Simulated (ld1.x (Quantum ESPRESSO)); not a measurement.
The numbers below are computed, except where a source is named.
Hardness and transferability of assorted potentials

Generated with ld1.x 7.5 (TM, RRKJ, ultrasoft, PAW), atompaw 4.2 or ONCVPSP 4.0.1. The cutoff is in Ry: for ld1.x and atompaw files where the sum of valence levels is converged to 10 mRy in a Bessel basis, for ONCV files where the hardest occupied wave has 1 mHa per electron of residual kinetic energy. The error is the largest all-electron minus pseudo excitation energy over each file’s own test configurations (ionisations up to +4, promotions, holes and added fractions of an electron), all of which were solved. The labels leave out finer settings (local radius, basis sizes, second energies), which also bear on the numbers. Spin-polarised tests are not counted. The rows are a selection from randomly drawn settings: files with unsolved tests, undetermined cutoffs or missed reference levels are left out.

| element | potential | cutoff (Ry) | largest error (meV) | bound ghosts |
| --- | --- | --- | --- | --- |
| C | TM, PBE, scalar-relativistic, rc 1.10/2.55/2.55 (spd), local smoothed, core correction yes, reference 2s2 2p0 | 40 | +1177 | none |
| Ti | RRKJ, PBEsol, non-relativistic, rc 2.80/1.65/1.45 (spd), local s, core correction yes, reference 3p6 3d2 4s1 4p0 | 70 | -1211 | none |
| Tc | RRKJ, PBE, scalar-relativistic, rc 1.70/1.50/1.95 (spd), local s, core correction yes, reference 4s2 4p6 4d5 5s0 5p0 | 60 | +4046 | none |
| Cd | TM, revPBE, scalar-relativistic, rc 1.65/2.40/1.55 (spd), local s, core correction yes, reference 4d10 5s2 5p0 | 80 | -1053 | none |

**Question.** Fill in the row for K: TM, PBE, scalar-relativistic, rc 4.20/3.00/4.20/4.40 (spdf), local smoothed, core correction yes, reference 3d0 4s0 4p1.

**Answer.** cutoff 8 Ry, largest error +5.9 meV, bound ghosts: none.

**Question.** Fill in the row for S: TM, LDA (PZ), scalar-relativistic, rc 1.25/1.15 (sp), local smoothed, core correction yes, reference 3s1.75 3p4.25.

**Answer.** cutoff 80 Ry, largest error +47 meV, bound ghosts: none.

**Question.** Fill in the row for Po: TM, PBE, scalar-relativistic, rc 1.90/1.80/1.60 (spd), local s, core correction yes, reference 6s1.75 6p4.25.

**Answer.** cutoff 35 Ry, largest error -425 meV, bound ghosts: none.

Run times: 7 timed runs behind this needed 1.1 to 2 s of wall time each (median 1.6 s), on one thread (processor not recorded).
